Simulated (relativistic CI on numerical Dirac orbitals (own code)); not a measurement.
**One change at a time: Es90+**

Base calculation: Dirac-Coulomb-Breit CI, separate exchange-only KLI orbitals for each configuration, model QED (radiative potential, 1s self-energy scaled to tabulated hydrogen-like ionisation energies), unscaled Slater integrals.

CI space (outside the closed core 1s2): 2s2 2p5, 2s 2p6, 2s2 2p4 3s, 2s2 2p4 3p, 2s2 2p4 3d, 2p6 3s, 2p6 3p, 2p6 3d, 2s 2p5 3s, 2s 2p5 3p, 2s 2p5 3d, 2s2 2p4 4s, 2s2 2p4 4p, 2s2 2p4 4d, 2s2 2p4 4f, 2s2 2p3 3s2. Levels of other configurations are missing.

The lowest level and the first level of each name with at least 55 % of one term (blank where a level has no safe partner in the second run):

| Level | Base (eV) | Shift (eV) |
| --- | --- | --- |
| 2s2 2p5 2P°_3/2 | 0.0 | 0.0 |
| 2s2 2p5 2P°_1/2 | 5667.7 | +1.4 |
| 2s 2p6 2S_1/2 | 6445.8 | +49.6 |
| 2s2 2p4 3s 4P_5/2 | 14960.0 | -5.4 |
| 2s2 2p4 3s 2P_3/2 | 14977.1 | -5.4 |
| 2s2 2p4 3s 2S_1/2 | 15063.2 | -5.4 |
| 2s2 2p4 3p 2P°_1/2 | 15280.0 | +8.3 |
| 2s2 2p4 3p 4D°_7/2 | 16802.9 | +8.2 |
| 2s2 2p4 3d 2D_3/2 | 17114.5 | +11.9 |
| 2s2 2p4 3d 4F_9/2 | 17351.1 | +11.2 |
| 2s2 2p4 3d 2P_1/2 | 17373.2 | +11.2 |
| 2s2 2p4 3s 4P_3/2 | 20660.4 | -3.7 |
| 2s2 2p4 3s 2P_1/2 | 20674.9 | -3.7 |
| 2s2 2p4 3s 2D_5/2 | 20676.6 | -3.7 |

At this charge energies of transitions that change n are usually good to better than 1 %, and those within a shell (Δn = 0) to a few per cent.

One thing was changed in a second run, which moved the levels as shown. Which?
A. QED terms removed
B. configuration mixing switched off
C. valence Slater integrals scaled by 0.9
D. Breit term removed
E. non-relativistic limit

A. QED terms removed. QED shifts follow the density of s (and p1/2) electrons at the nucleus, so configurations move by their count of such electrons; where none moves, the smaller shifts of p3/2 electrons and of j = l + 1/2 against j = l − 1/2 set the pattern.

LS names give the leading component of a level, which can be under half, so a name can repeat, a term be missing and a line seem to break the LS rules.

Of two timed runs behind this, the shorter took 0.28 s of wall time and the longer 0.61 s, on one thread (processor not recorded).
